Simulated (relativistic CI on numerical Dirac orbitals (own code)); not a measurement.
## Slater and spin-orbit integrals, Hs80+

These numbers are calculated, not measured: Dirac-Coulomb-Breit CI, separate exchange-only KLI orbitals for each configuration, QED by a radiative potential, unscaled Slater integrals (own radial code, finite nucleus).

Slater integrals F^k, G^k are unscaled and averaged over j, outside the closed core [Ne] 3s2; ζ comes from projecting the Hamiltonian with its Breit term on Σ l·s of the shell.

- 3p⁶3d⁹4s: ζ(3d) = 1.2911e+06, G^2(3d,4s) = 115260 cm⁻¹; <r>(3d) = 0.1089, <r^2>(3d) = 0.01377, <r>(4s) = 0.2199, <r^2>(4s) = 0.0548 (bohr units).
- 3p⁶3d⁹4p: ζ(3d) = 1.2915e+06, F^2(3d,4p) = 326420, G^1(3d,4p) = 105080, G^3(3d,4p) = 107200, ζ(4p) = 4.3196e+06 cm⁻¹; <r>(3d) = 0.1089, <r^2>(3d) = 0.01376, <r>(4p) = 0.2328, <r^2>(4p) = 0.06198 (bohr units).
- 3p⁶3d⁹4d: ζ(3d) = 1.2913e+06, F^2(3d,4d) = 343260, F^4(3d,4d) = 177770, G^0(3d,4d) = 105720, G^2(3d,4d) = 138310, G^4(3d,4d) = 110320, ζ(4d) = 483400 cm⁻¹; <r>(3d) = 0.1089, <r^2>(3d) = 0.01377, <r>(4d) = 0.232, <r^2>(4d) = 0.06183 (bohr units).

Averages of the first 10 configurations, taken without configuration mixing, which lowers the lowest level and can move excited configurations by several eV; other configurations of the list can lie among them:

| Configuration | Parity | States | Average energy above the lowest level (eV) |
| --- | --- | --- | --- |
| 3p⁶3d¹⁰ | even | 1 | 0.8 |
| 3p⁶3d⁹4s | even | 20 | 3879.7 |
| 3p⁶3d⁹4p | odd | 60 | 4608.5 |
| 3p⁶3d⁹4d | even | 100 | 5230.3 |
| 3p⁵3d¹⁰4s | odd | 12 | 5510.4 |
| 3p⁶3d⁹4f | odd | 140 | 5583.7 |
| 3p⁶3d⁸4s² | even | 45 | 7814.4 |
| 3p⁵3d¹⁰4p | even | 36 | 6239.7 |
| 3p⁶3d⁸4s4p | odd | 540 | 8533.6 |
| 3p⁶3d⁸4s4d | even | 900 | 9160.9 |

The run behind this took 1.5 s on one thread (processor not recorded).
